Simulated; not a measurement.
Final energies of [tetraantimony]+ in kcal/mol relative to the state "doublet", each level at its own relaxed geometry (unnamed code in def2-TZVP with def2 ECPs; the program runs unrestricted). An optimiser finds the nearest stationary point, so a lower structure may exist.

The multiplicity alone is fixed; the levels may sit in different spatial states of the open shells.

The structure taken as zero, at PBE0/def2-TZVP with def2 ECPs:

```xyz
4

Sb     1.6237    -0.1547    -0.6344
Sb    -0.8785    -1.3626    -0.6589
Sb    -0.2369    -0.0990     1.7312
Sb    -0.5084     1.6163    -0.4379
```
Charge +1, spin multiplicity 2.

```json
[
 {"state": "quartet", "ends at PBE0 as": "lost Sb–Sb (bonds: 5 Sb–Sb) (C2v)", "PBE": "35.5", "r2SCAN": "33.0", "B3LYP (VWN5)": "32.4", "PBE0": "34.2"},
 {"state": "doublet", "ends at PBE0 as": "bonds of the start (D2d)", "PBE": "0.0", "r2SCAN": "0.0", "B3LYP (VWN5)": "0.0", "PBE0": "0.0"}
]
```

Spin–orbit coupling is left out, which matters for heavy atoms.
